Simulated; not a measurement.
Program: an electronic-structure code. Geometries: PBE0-D4/def2-TZVP. ΔE: electronic, gas phase. CCSD(T)/CBS is the MP2 limit (def2-TZVPP, def2-QZVPP) plus CCSD(T) − MP2 in def2-TZVPP, frozen cores. This one scheme is used for every species. Functionals use def2-TZVPP. B3LYP here is the variant with VWN-RPA as its local correlation; programs differ in this. HSE06 is defined as in plane-wave codes. Each species was taken in one conformer, which may not be the lowest.

Consider the ligand exchange at a B–C bond: `CCB(C)F` + NH₃ → `CB(N)F` + `CC`.

`CCB(C)F`:

Z-matrix (Å, degrees):
```
C
C 1 1.522
H 1 1.092 2 111.3
H 1 1.092 2 111.8 3 120.4
H 1 1.092 2 111.3 3 -119.1
B 2 1.565 1 116.9 3 59.7
H 2 1.100 1 110.9 3 -63.4
H 2 1.100 1 110.9 3 -177.5
F 6 1.338 2 118.3 1 0.5
C 6 1.564 2 124.9 1 -179.5
H 10 1.096 6 109.9 2 120.7
H 10 1.091 6 113.9 2 -1.1
H 10 1.095 6 110.1 2 -123.3
```

NH₃:

Cartesian coordinates in Å:
```
N -0.087 -0.249 0.099
H 0.434 0.271 0.795
H 0.517 -0.354 -0.707
H -0.865 0.333 -0.186
```

`CB(N)F`:

Z-matrix (Å, degrees):
```
C
B 1 1.566
H 1 1.094 2 110.2
H 1 1.091 2 113.8 3 -121.5
H 1 1.094 2 110.2 3 116.9
N 2 1.396 1 124.5 3 121.2
F 2 1.347 1 118.6 3 -58.8
H 6 1.006 2 122.4 1 -180.0
H 6 1.003 2 123.0 1 0.0
```

`CC`:

Cartesian coordinates in Å:
```
C 0.360 -0.606 0.283
C -0.360 0.606 -0.283
H -0.067 -1.537 -0.097
H 1.420 -0.599 0.020
H 0.293 -0.636 1.374
H 0.067 1.537 0.097
H -1.420 0.599 -0.020
H -0.292 0.636 -1.373
```

```json
{"level": "LDA (SPW92)", "ΔE (kcal/mol)": "-30.2", "difference from CCSD(T)/CBS": "-1.4"}
{"level": "PBE-D4", "ΔE (kcal/mol)": "-28.9", "difference from CCSD(T)/CBS": "-0.1"}
{"level": "BLYP-D4", "ΔE (kcal/mol)": "-29.9", "difference from CCSD(T)/CBS": "-1.1"}
{"level": "r2SCAN-D4", "ΔE (kcal/mol)": "-29.7", "difference from CCSD(T)/CBS": "-0.9"}
{"level": "B97M-V", "ΔE (kcal/mol)": "-29.3", "difference from CCSD(T)/CBS": "-0.5"}
{"level": "PBE0-D4", "ΔE (kcal/mol)": "-29.3", "difference from CCSD(T)/CBS": "-0.5"}
{"level": "B3LYP-D4", "ΔE (kcal/mol)": "-30.3", "difference from CCSD(T)/CBS": "-1.5"}
{"level": "r2SCANh-D4", "ΔE (kcal/mol)": "-29.8", "difference from CCSD(T)/CBS": "-1.0"}
{"level": "r2SCAN0-D4", "ΔE (kcal/mol)": "-30.0", "difference from CCSD(T)/CBS": "-1.2"}
{"level": "BHLYP-D4", "ΔE (kcal/mol)": "-30.8", "difference from CCSD(T)/CBS": "-2.0"}
{"level": "CAM-B3LYP-D4", "ΔE (kcal/mol)": "-30.7", "difference from CCSD(T)/CBS": "-1.9"}
{"level": "ωB97X-V", "ΔE (kcal/mol)": "-29.1", "difference from CCSD(T)/CBS": "-0.3"}
{"level": "ωB97M-V", "ΔE (kcal/mol)": "-29.3", "difference from CCSD(T)/CBS": "-0.5"}
{"level": "B2PLYP", "ΔE (kcal/mol)": "-30.7", "difference from CCSD(T)/CBS": "-1.9"}
{"level": "PBE-QIDH", "ΔE (kcal/mol)": "-29.9", "difference from CCSD(T)/CBS": "-1.1"}
{"level": "PBE", "ΔE (kcal/mol)": "-29.5", "difference from CCSD(T)/CBS": "-0.7"}
{"level": "revPBE", "ΔE (kcal/mol)": "-29.3", "difference from CCSD(T)/CBS": "-0.5"}
{"level": "BLYP", "ΔE (kcal/mol)": "-30.9", "difference from CCSD(T)/CBS": "-2.1"}
{"level": "r2SCAN", "ΔE (kcal/mol)": "-29.9", "difference from CCSD(T)/CBS": "-1.1"}
{"level": "PBE0", "ΔE (kcal/mol)": "-29.9", "difference from CCSD(T)/CBS": "-1.1"}
{"level": "B3LYP", "ΔE (kcal/mol)": "-31.2", "difference from CCSD(T)/CBS": "-2.4"}
{"level": "r2SCANh", "ΔE (kcal/mol)": "-30.0", "difference from CCSD(T)/CBS": "-1.2"}
{"level": "r2SCAN0", "ΔE (kcal/mol)": "-30.2", "difference from CCSD(T)/CBS": "-1.4"}
{"level": "HSE06", "ΔE (kcal/mol)": "-29.9", "difference from CCSD(T)/CBS": "-1.1"}
{"level": "BHLYP", "ΔE (kcal/mol)": "-31.6", "difference from CCSD(T)/CBS": "-2.8"}
{"level": "CAM-B3LYP", "ΔE (kcal/mol)": "-31.3", "difference from CCSD(T)/CBS": "-2.5"}
{"level": "LC-ωPBE", "ΔE (kcal/mol)": "-29.8", "difference from CCSD(T)/CBS": "-1.0"}
{"level": "RPA@PBE/def2-TZVPP", "ΔE (kcal/mol)": "-28.7", "difference from CCSD(T)/CBS": "0.1"}
{"level": "MP2/def2-SVP", "ΔE (kcal/mol)": "-33.1", "difference from CCSD(T)/CBS": "-4.3"}
{"level": "CCSD(T)/def2-SVP", "ΔE (kcal/mol)": "-32.7", "difference from CCSD(T)/CBS": "-3.9"}
{"level": "HF/def2-TZVPP", "ΔE (kcal/mol)": "-32.0", "difference from CCSD(T)/CBS": "-3.2"}
{"level": "MP2/def2-TZVPP", "ΔE (kcal/mol)": "-29.6", "difference from CCSD(T)/CBS": "-0.8"}
{"level": "SCS-MP2/def2-TZVPP", "ΔE (kcal/mol)": "-30.0", "difference from CCSD(T)/CBS": "-1.2"}
{"level": "CCSD/def2-TZVPP", "ΔE (kcal/mol)": "-29.6", "difference from CCSD(T)/CBS": "-0.8"}
{"level": "CCSD(T)/def2-TZVPP", "ΔE (kcal/mol)": "-29.3", "difference from CCSD(T)/CBS": "-0.5"}
{"level": "HF/def2-QZVPP", "ΔE (kcal/mol)": "-31.9", "difference from CCSD(T)/CBS": "-3.1"}
{"level": "MP2/def2-QZVPP", "ΔE (kcal/mol)": "-29.3", "difference from CCSD(T)/CBS": "-0.5"}
{"level": "SCS-MP2/def2-QZVPP", "ΔE (kcal/mol)": "-29.7", "difference from CCSD(T)/CBS": "-0.9"}
{"level": "HF/CBS(def2)", "ΔE (kcal/mol)": "-31.9", "difference from CCSD(T)/CBS": "-3.1"}
{"level": "CCSD/CBS(def2)", "ΔE (kcal/mol)": "-29.1", "difference from CCSD(T)/CBS": "-0.3"}
{"level": "CCSD(T)/CBS", "ΔE (kcal/mol)": "-28.8", "difference from CCSD(T)/CBS": "0"}
```

Largest T1 diagnostic among the species: 0.011.

Leaving LDA and LC-ωPBE aside and taking each functional with its dispersion term where it has one, the values, not all of them listed here, spread over 2.4 kcal/mol, from BHLYP-D4 to revPBE-D4. In def2-TZVPP, CCSD(T) changes the Hartree–Fock value by +2.7 kcal/mol (the triples alone add +0.3 kcal/mol) and MP2 changes it by +2.3 kcal/mol. The D4 term adds +0.9 kcal/mol with B3LYP and +0.5 kcal/mol with PBE0; it sums over pairs of atoms, weighted by their polarisabilities, and B3LYP, whose exchange is more repulsive, gets the larger term.

CCSD(T)/CBS has its own doubt, a few kJ/mol and more with outer-core shells, so smaller differences from it don't rank the levels.

Wall-clock times of runs on species here (4 to 13 atoms): revPBE-D4/def2-TZVPP single point (4 runs), 0.56 to 1.9 s each on 2 to 4 threads; PBE-D4/def2-TZVPP single point (4 runs), 0.75 to 2.2 s each on 2 to 4 threads; B3LYP-D4/def2-TZVPP single point (4 runs), 0.83 to 3.3 s each on 2 to 4 threads; r2SCAN-D4/def2-TZVPP single point (4 runs), 1.1 to 3.9 s each on 2 to 4 threads; wB97M-V/def2-TZVPP single point (4 runs), 1.9 to 9.5 s each on 2 to 4 threads; CCSD(T)/def2-QZVPP single point (2 runs), 10 s to 4.8 min each on 2 threads. They ran on AMD EPYC 7R13 or Intel Xeon at 2.6 GHz (where recorded). Some hosts were shared, so the times are rough. The program was a development build.
